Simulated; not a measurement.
Problem. Valence configurations of Hs+ (all share [Rn]). Method: non-relativistic Kohn-Sham, PBE, spin-unpolarised, spherical densities, point nucleus; relativity is left out, which matters for an element this heavy; computed with a radial shooting solver on a logarithmic mesh with Libxc functionals. Order these by energy: 5f13 6d4 7s2 7p2; 5f14 6d4.5 7s2 7p0.5; 5f14 6d5 7s1 7p1; 5f14 6d5 7s2; 5f13 6d5 7s2 7p1; 5f12 6d5 7s1 7p3; 5f12 6d5 7s2 7p2; 5f13 6d6 7s2; 5f12 6d4 7s1 7p4; 5f14 6d6 7s1.

Solution. From the lowest, in eV above it: 5f14 6d6 7s1 0.000; 5f14 6d5 7s2 5.459; 5f14 6d5 7s1 7p1 9.669; 5f14 6d4.5 7s2 7p0.5 10.869; 5f13 6d6 7s2 61.528; 5f13 6d5 7s2 7p1 74.119; 5f13 6d4 7s2 7p2 88.926; 5f12 6d5 7s2 7p2 153.06; 5f12 6d5 7s1 7p3 158.30; 5f12 6d4 7s1 7p4 177.10. NIST lists [Rn] 5f14 6d5 7s2 as the ground configuration; this level of theory puts 5f14 6d6 7s1 lower, by 5.459 eV. The energies are those of spherical spin-averaged densities, not of single terms. Relativity is left out, which favours d and f over s occupation in heavy atoms.

Time and hardware: 10 timed runs behind this took 0.19 to 0.21 s of wall time each (median 0.2 s), on one thread (processor not recorded).
